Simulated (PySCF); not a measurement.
Intended: C3H8Si, triplet, at the geometry of the source list (a higher spin typed on purpose: for a closed-shell molecule this is an excited state), WB97X/6-31G* in PySCF.

The PySCF input:
```python
from pyscf import gto, scf, dft

mol = gto.M(
    atom='''
C     0.748200    0.295600    0.764100
C     0.803900   -0.828100   -0.292300
Si   -0.990800   -0.455000   -0.834700
C    -0.567200    0.986800    0.348000
H     1.614300    0.958800    0.739900
H     0.669300   -0.118200    1.770600
H     1.548200   -0.626800   -1.062500
H     1.026800   -1.810400    0.121100
H    -2.003900   -1.388900   -0.340800
H    -1.221800   -0.134900   -2.244500
H    -0.388600    1.938000   -0.152000
H    -1.238300    1.183200    1.183000
''',
    basis='6-31g*',
    charge=0,
    spin=2,
    verbose=4,
)

mf = dft.UKS(mol)
mf.xc = 'wb97x'
mf.omega = 0
mf.kernel()
```

The log (banner, timings and long lists left out):

```
PySCF version 2.14.0

[INPUT] verbose = 4
[INPUT] num. atoms = 12
[INPUT] num. electrons = 40
[INPUT] charge = 0
[INPUT] spin (= nelec alpha-beta = 2S) = 2
[INPUT] symmetry False subgroup None
[INPUT] Mole.unit = angstrom
[INPUT] Symbol           X                Y                Z      unit          X                Y                Z       unit  Magmom
[INPUT]  1 C      0.748200000000   0.295600000000   0.764100000000 AA    1.413893086400   0.558603042421   1.443939731780 Bohr   0.0
[INPUT]  2 C      0.803900000000  -0.828100000000  -0.292300000000 AA    1.519150831538  -1.564882203752  -0.552366946210 Bohr   0.0
[INPUT]  3 Si    -0.990800000000  -0.455000000000  -0.834700000000 AA   -1.872340644219  -0.859825386677  -1.577354396174 Bohr   0.0
[INPUT]  4 C     -0.567200000000   0.986800000000   0.348000000000 AA   -1.071852657853   1.864781739721   0.657624691349 Bohr   0.0
[INPUT]  5 H      1.614300000000   0.958800000000   0.739900000000 AA    3.050584882885   1.811869408233   1.398208359566 Bohr   0.0
[INPUT]  6 H      0.669300000000  -0.118200000000   1.770600000000 AA    1.264793695171  -0.223365627924   3.345949076155 Bohr   0.0
[INPUT]  7 H      1.548200000000  -0.626800000000  -1.062500000000 AA    2.925673986052  -1.184480334877  -2.007834007350 Bohr   0.0
[INPUT]  8 H      1.026800000000  -1.810400000000   0.121100000000 AA    1.940370784703  -3.421160175913   0.228845833685 Bohr   0.0
[INPUT]  9 H     -2.003900000000  -1.388900000000  -0.340800000000 AA   -3.786822181016  -2.624640614408  -0.644018663252 Bohr   0.0
[INPUT] 10 H     -1.221800000000  -0.134900000000  -2.244500000000 AA   -2.308867378994  -0.254924054204  -4.241490286586 Bohr   0.0
[INPUT] 11 H     -0.388600000000   1.938000000000  -0.152000000000 AA   -0.734347572006   3.662289229407  -0.287238370934 Bohr   0.0
[INPUT] 12 H     -1.238300000000   1.183200000000   1.183000000000 AA   -2.340047860049   2.235923950585   2.235546005360 Bohr   0.0

nuclear repulsion = 167.711798506949
number of shells = 42
number of NR pGTOs = 164
number of NR cGTOs = 76
basis = 6-31g*
ecp = {}

******** <class 'pyscf.dft.uks.UKS'> ********
method = UKS
initial guess = minao
damping factor = 0
level_shift factor = 0
DIIS = <class 'pyscf.scf.diis.CDIIS'>
diis_start_cycle = 1
diis_space = 8
diis_damp = 0
SCF conv_tol = 1e-09
SCF conv_tol_grad = None
SCF max_cycles = 50
direct_scf = True
direct_scf_tol = 1e-13
number electrons alpha = 21  beta = 19
XC library pyscf.dft.libxc version 7.1.2
    S. Lehtola, C. Steigemann, M. J. T. Oliveira, and M. A. L. Marques,  SoftwareX 7, 1–5 (2018)
XC functionals = wb97x
    J.-D. Chai and M. Head-Gordon,  J. Chem. Phys. 128, 084106 (2008)
radial grids:
    Treutler-Ahlrichs [JCP 102, 346 (1995); DOI:10.1063/1.469408] (M4) radial grids

becke partition: Becke, JCP 88, 2547 (1988); DOI:10.1063/1.454033
pruning grids: <function nwchem_prune>
grids dens level: 3
symmetrized grids: False
atomic radii adjust function: <function treutler_atomic_radii_adjust>
small_rho_cutoff = 0
Set gradient conv threshold to 3.16228e-05
tot grids = 140000
init E= -436.341054328745

cycle= 1 E= -435.950730859539  delta_E= 0.39  |g|= 0.355  |ddm|= 2.71
cycle= 2 E= -436.058441228528  delta_E= -0.108  |g|= 0.138  |ddm|= 0.587
cycle= 3 E= -436.079230477865  delta_E= -0.0208  |g|= 0.066  |ddm|= 0.328
cycle= 4 E= -436.086558297719  delta_E= -0.00733  |g|= 0.039  |ddm|= 0.209
cycle= 5 E= -436.091531048932  delta_E= -0.00497  |g|= 0.0234  |ddm|= 0.19
cycle= 6 E= -436.093734917374  delta_E= -0.0022  |g|= 0.0149  |ddm|= 0.12
cycle= 7 E= -436.094676782962  delta_E= -0.000942  |g|= 0.0127  |ddm|= 0.0663
cycle= 8 E= -436.095323596491  delta_E= -0.000647  |g|= 0.0127  |ddm|= 0.0499
cycle= 9 E= -436.09521996438  delta_E= 0.000104  |g|= 0.0125  |ddm|= 0.00828
cycle= 10 E= -436.094173634056  delta_E= 0.00105  |g|= 0.00901  |ddm|= 0.121
cycle= 11 E= -436.093897467267  delta_E= 0.000276  |g|= 0.00574  |ddm|= 0.0857
cycle= 12 E= -436.093959962569  delta_E= -6.25e-05  |g|= 0.00312  |ddm|= 0.0307
cycle= 13 E= -436.093976928507  delta_E= -1.7e-05  |g|= 0.00155  |ddm|= 0.024
cycle= 14 E= -436.093983183723  delta_E= -6.26e-06  |g|= 0.000883  |ddm|= 0.00625
cycle= 15 E= -436.093985118654  delta_E= -1.93e-06  |g|= 0.000401  |ddm|= 0.00434
cycle= 16 E= -436.0939855643  delta_E= -4.46e-07  |g|= 0.000139  |ddm|= 0.00209
cycle= 17 E= -436.093985599428  delta_E= -3.51e-08  |g|= 6.55e-05  |ddm|= 0.000509
cycle= 18 E= -436.093985611491  delta_E= -1.21e-08  |g|= 3.17e-05  |ddm|= 0.000304
cycle= 19 E= -436.093985613578  delta_E= -2.09e-09  |g|= 2.2e-05  |ddm|= 8.38e-05
cycle= 20 E= -436.093985613285  delta_E= 2.93e-10  |g|= 1.54e-05  |ddm|= 8.49e-05
Extra cycle  E= -436.093985614047  delta_E= -7.62e-10  |g|= 1.62e-05  |ddm|= 4.86e-05
converged SCF energy = -436.093985614047  <S^2> = 2.2150119  2S+1 = 3.1400713
```

Q: Find the mistake and give the fix.

A: mf.omega = 0 was set on a range-separated functional. The run ends without an error, but with the wrong result: -436.09399 Eh against -408.29534 Eh for the correct input (-27.80 Eh). Signs: <S^2> 2.22 in place of 2.01. Mend: drop the line.
```diff
 mf.xc = 'wb97x'
-mf.omega = 0
 mf.kernel()
```
